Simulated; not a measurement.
These are the eigenvalues of the occupied orbitals of an atom or ion with whole-number occupations (eV). Method: non-relativistic Kohn-Sham, AM05, spin-unpolarised, spherical densities, point nucleus; computed with a radial shooting solver on a logarithmic mesh with Libxc functionals.

| orbital | eigenvalue |
|---|---|
| 1s | -119423.0 |
| 2s | -21091.51 |
| 2p | -20468.51 |
| 3s | -5481.121 |
| 3p | -5169.951 |
| 3d | -4587.493 |
| 4s | -1461.428 |
| 4p | -1313.421 |
| 4d | -1035.963 |
| 4f | -647.6858 |
| 5s | -342.3069 |
| 5p | -281.8045 |
| 5d | -174.1641 |
| 6s | -68.6490 |
| 6p | -51.3330 |
| 5f | -46.3431 |
| 6d | -26.1229 |

Which element is it, and in what charge state? The configuration may be excited.

Answer. Z = 100, fermium, charge +3: Fm3+ in [Xe] 4f14 5d10 5f11 6s1 6p6 6d1. The list shows which subshells hold electrons but not how many an open one holds; the 1s level, -4388.7 hartree, gives Z - s = 93.7 by -(Z - s)^2/2, which with screening narrows Z to a few neighbours, and the depths of the outer levels then fix element, charge and occupations together.

Cost: the run behind this took 0.15 s on one thread (processor not recorded).
